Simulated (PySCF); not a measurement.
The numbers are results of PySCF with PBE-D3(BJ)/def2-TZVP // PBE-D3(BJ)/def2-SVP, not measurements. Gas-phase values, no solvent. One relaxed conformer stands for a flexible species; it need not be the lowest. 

Reference species: [B(F)3(H2O)] (neutral, multiplicity 1).

```
Quantity         Result
-------------  --------
HOMO–LUMO gap   7.54 eV
HOMO           -8.79 eV
```

Changed species: [B(F)3(N(CH3)3)] (adduct with N(CH3)3; the reference has adduct with H2O).

Q: What does the change do to the HOMO–LUMO gap and HOMO?

A: the HOMO–LUMO gap rises by 0.05 eV, to 7.59 eV; the HOMO rises by 1.01 eV, to -7.78 eV.
